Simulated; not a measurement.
The thorium ion Th10+, configuration [Hg].

All-electron calculation, scalar-relativistic Kohn-Sham, PBE, spin-polarised, spherical densities, finite nucleus; Fermi nuclear charge, rms radius 5.7848 fm. Program: a radial shooting solver on a logarithmic mesh with Libxc functionals.

Energy parts (hartree):
total: -26410.6055
kinetic: 30753.8093
electron-nucleus: -66190.8615
Hartree: 9475.4033
exchange-correlation: -448.9565

Orbitals (lengths in bohr, moments of r in powers of bohr; r(90%) holds 90 % of the orbital's charge):
orbital,occ.,eigenvalue (hartree),<r^4>,r(90%),<r>
1s,2,-4044.002,2.202e-07,0.0261,0.01410
2s,2,-753.9270,0.00003048,0.0924,0.05923
2p,6,-632.1822,0.00002714,0.0897,0.05486
3s,2,-192.5659,0.001077,0.224,0.1528
3p,6,-158.5499,0.001264,0.234,0.1565
3d,10,-127.9268,0.0009738,0.220,0.1422
4s,2,-51.98007,0.02205,0.474,0.3317
4p,6,-40.84694,0.03031,0.515,0.3563
4d,10,-29.26679,0.03845,0.548,0.3704
4f,14,-16.87100,0.04635,0.575,0.3696
5s,2,-15.08110,0.4074,0.981,0.6952
5p,6,-11.66398,0.6565,1.11,0.7793
5d,10,-7.94558,1.274,1.31,0.9076
6s,2,-5.92329,6.500,1.96,1.405

The highest occupied level is 6s at -161.18 eV. Summed over all electrons, <r^2> = 24.27 bohr^2, which gives a Langevin (diamagnetic) susceptibility term of -19.2 x 10^-6 cm^3/mol. For comparison, the ionisation energy in NIST's Atomic Spectra Database is 165 eV (theoretical). In exact Kohn-Sham theory the highest level is minus the ionisation energy, but local and semilocal functionals leave it too shallow, through self-interaction and a potential that decays too fast; potentials with the right tail come closer. The density falls to 0.001 e/bohr^3 at r = 2.56 bohr.

Beside tabulated values, note that scalar-relativistic runs lack spin-orbit coupling.

Timing: the calculation behind this took 0.51 s of wall time on one thread (processor not recorded).
